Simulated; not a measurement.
Reaction (isomerisation): `NC[SiH](N)N` → `NC(N)(N)[SiH3]`

Computed with an electronic-structure code on PBE0-D4/def2-TZVP structures; ΔE is electronic, products minus reactants. CBS: MP2 limit from def2 TZ/QZ plus the TZ coupled-cluster correction, frozen cores. DFT in def2-TZVPP. B3LYP here is the variant with VWN-RPA as its local correlation; programs differ in this. One conformer a species, not always the lowest.

```
             level  ΔE (kcal/mol)  difference from CCSD(T)/CBS
           PBE0-D4           52.0                         -2.5
          B3LYP-D4           53.8                         -0.7
           ωB97X-V           52.5                         -2.0
           ωB97M-V           54.0                         -0.5
            r2SCAN           53.6                         -0.9
             B3LYP           54.4                         -0.1
     HF/def2-TZVPP           57.3                          2.8
    MP2/def2-TZVPP           55.2                          0.7
CCSD(T)/def2-TZVPP           53.0                         -1.5
     HF/def2-QZVPP           57.8                          3.3
       CCSD(T)/CBS           54.5                            0
```

Largest T1 diagnostic among the species: 0.011.

From PBE to PBE0 (25 % exact exchange), in def2-TZVPP and without D4, ΔE moves by +2.3 kcal/mol. In def2-TZVPP, CCSD(T) changes the Hartree–Fock value by −4.3 kcal/mol (the triples alone add −1.2 kcal/mol) and MP2 changes it by −2.2 kcal/mol.

CCSD(T)/CBS has its own doubt, a few kJ/mol and more with outer-core shells, so smaller differences from it don't rank the levels.

Wall times of runs on species here (14 atoms): PBE0-D4/def2-TZVPP single point (2 runs), 3.5 to 5.5 s each; wB97X-V/def2-TZVPP single point (2 runs), 9.5 to 10 s each; B97M-V/def2-TZVPP single point, 11 s; MP2/def2-QZVPP single point (2 runs), 32 to 39 s each; PBE0-D4/def2-TZVP relaxation (2 runs), 44 to 60 s each; CCSD(T)/def2-TZVPP single point (2 runs), 3.3 to 4.8 min each. They ran on 4 threads of Arm Neoverse V1 or Intel Xeon Platinum 8259CL. The hosts were shared with other jobs. The program was a development build.
